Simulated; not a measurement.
Reaction (redistribution): `C#[C][Zr]([F])([F])[F]` + `CC(C)[NH][InH][Cl]` → `CC(C)[NH][Zr]([F])([F])[F]` + `C#[C][InH][Cl]`

Computed with an electronic-structure code on PBE0-D4/def2-TZVP structures; ΔE is electronic, products minus reactants. CCSD(T)/CBS adds triple-zeta CCSD(T) − MP2 to the extrapolated MP2 energy (def2 sets, frozen cores). DFT in def2-TZVPP. B3LYP here is the variant with VWN-RPA as its local correlation; programs differ in this. Elements past krypton have def2 core potentials. For In, Zr outer-core shells are correlated without core-valence functions, which leaves a few kJ/mol of doubt a bond. One conformer a species, not always the lowest.

(1) Is it downhill or uphill in electronic energy at CCSD(T)/CBS, and by how much? (An estimate is asked.)

(2) What do these levels give: B3LYP-D4, r2SCAN, PBE0, B3LYP, SCS-MP2/def2-TZVPP, HF/def2-QZVPP? (An estimate is asked.)

Largest T1 diagnostic among the species: 0.017.

## Answers

(1) Computed: Downhill: ΔE = -0.54 eV.

(2) The calculation gave: B3LYP-D4 -0.54, r2SCAN -0.52, PBE0 -0.56, B3LYP -0.53, SCS-MP2/def2-TZVPP -0.59, HF/def2-QZVPP -0.60 eV.

From PBE to PBE0 (25 % exact exchange), in def2-TZVPP and without D4, ΔE moves by −0.06 eV.

Wall-clock times of runs on species here: PBE0-D4/def2-TZVP vibrational analysis (2 runs), 85 s to 1.9 min each. They ran on 2 to 4 threads of AMD EPYC 7R13 or Arm Neoverse V2. Shared hosts; development build.
